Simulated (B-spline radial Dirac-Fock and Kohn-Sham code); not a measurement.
# Pu²⁺: photoemission with 324 eV photons

System: Pu²⁺, [Rn] 5f6.

Input of the calculation (task.json; shells as n, l, electrons):

```json
{"items": [{
  "Z": 94,
  "q": 2,
  "cfg": [[1, 0, 2], [2, 0, 2], [2, 1, 6], [3, 0, 2], [3, 1, 6], [3, 2, 10], [4, 0, 2], [4, 1, 6], [4, 2, 10], [4, 3, 14], [5, 0, 2], [5, 1, 6], [5, 2, 10], [5, 3, 6], [6, 0, 2], [6, 1, 6]],
  "A": 244,
  "rrms": 5.8948,
  "do": ["binding", "quiet", "photo"],
  "hv": [52.0, 54.5, 98.6, 122.0, 173.0, 186.0, 188.0, 200.0, 324.0, 417.0, 914.0, 1110.0, 2890.0, 2900.0, 4200.0, 7850.0, 24700.0, 33300.0, 40200.0, 41000.0, 58300.0, 145000.0, 152000.0]
}]}
```

Command: `python xray_run.py task.json out`

Model: the independent-particle Dirac-Slater model, thresholds from Dirac-Fock. Program: a radial finite-basis atomic code. The asymmetry parameter β is from the dipole term alone. Kinetic energies are from the vacuum level. Open shells are spread statistically over j, without multiplet splitting.

```
subshell  electrons  binding (eV)  kinetic (eV)  σ (kb)      β
   5p1/2          2         303.5         20.54     102   1.41
   5p3/2          4         241.0         83.01     224  -0.53
   5d3/2          4         134.7         189.3    86.9  -0.60
   5d5/2          6         125.3         198.7     148  -0.65
   5f5/2       2.57         18.83         305.2    57.2  -0.23
   5f7/2       3.43         17.84         306.2    80.4  -0.14
      6s          2         70.21         253.8    18.4   0.93
   6p1/2          2         47.86         276.1    13.7   0.02
   6p3/2          4         37.48         286.5    42.5   0.11
```

Branching ratios of the spin-orbit partners (statistical value in brackets): 5p 2.19 (2.00), 5d 1.71 (1.50), 5f 1.41 (1.33), 6p 3.09 (2.00).

Run: 5.8 s of CPU time on 1 thread of Intel(R) Xeon(R) 6975P-C (shared host), peak memory 0.52 GiB.
